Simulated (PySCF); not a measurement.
Dipole moment (D) of eight silicon and germanium compounds: PBE beside M06-2X, computed with PySCF for isolated molecules in the bases named; differences from unrounded values. The eight are the first of their class met in an unordered collection, after screening for sound electronic states; none was chosen by its value, except that the dipole had to exceed 0.05 D. Each molecule has one DFT geometry for both levels.

```tsv
molecule	basis	M06-2X	PBE	difference
Si(CF3)(OH)3 (CH3F3O3Si), SMILES O[Si](O)(O)C(F)(F)F	def2-TZVP	0.61	0.48	-0.13
CH9NSi4, SMILES C1[SiH2][Si@@H]([SiH2]N=1)[SiH3]	def2-TZVP	1.41	1.01	-0.41
C2H9FOSi2, SMILES O[C@H]([SiH3])C[SiH2]F	def2-TZVP	1.36	1.13	-0.23
FH7N2Si2, SMILES N[SiH2]N[SiH2]F	def2-TZVP	1.72	1.79	0.08
ClFH3NOSi, SMILES N[Si@@](O)(F)Cl	def2-TZVP	3.19	3.09	-0.10
C2H7FOSi2, SMILES C[Si@H](F)C(=O)[SiH3]	def2-TZVP	1.06	1.14	0.08
C₃H₆O₂Si, SMILES C=C1OC([SiH3])O1	def2-TZVP	1.74	1.67	-0.07
C₄H₁₃NSi, SMILES [SiH3]N(C(C)C)C	def2-TZVP	1.00	1.10	0.10
```

PBE lies below M06-2X in 5 and above it in 3 of the eight; the mean signed difference is -0.09 and the largest -0.41 D.
